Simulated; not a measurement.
The same group exchange along the group B, Al, In.

Computed with an electronic-structure code on PBE0-D4/def2-TZVP structures; ΔE is electronic, products minus reactants. CBS: MP2 limit from def2 TZ/QZ plus the TZ coupled-cluster correction, frozen cores. Functionals use def2-TZVPP. Elements past krypton have def2 core potentials. For Ge, In outer-core shells are correlated without core-valence functions, which leaves a few kJ/mol of doubt a bond. Scalar relativity is left out up to krypton. Each species was taken in one conformer, which may not be the lowest.

```tsv
reaction	ωB97X-V (kcal/mol)	CCSD(T)/CBS(def2) (kcal/mol)
`COB(O)O[SiH3]` + `F[SiH]1[O][GeH2]1` → `F[Si]1([SiH3])[O][GeH2]1` + `COB(O)O`	16.9	17.3
`C[O][Al]([OH])[O][SiH3]` + `F[SiH]1[O][GeH2]1` → `F[Si]1([SiH3])[O][GeH2]1` + `C[O][Al]([OH])[OH]`	24.6	24.8
`C[O][In]([OH])[O][SiH3]` + `F[SiH]1[O][GeH2]1` → `F[Si]1([SiH3])[O][GeH2]1` + `C[O][In]([OH])[OH]`	23.0	23.6
```

Largest T1 diagnostic: 0.017, for `C[O][In]([OH])[OH]`.

Wall-clock times of runs on species here: PBE0-D4/def2-TZVP vibrational analysis (4 runs), 72 s to 2 min each. They ran on 2 to 4 threads of various AMD EPYC and Arm Neoverse processors, plus one NVIDIA H100 GPU for one of the runs. Shared hosts and GPUs; development build.
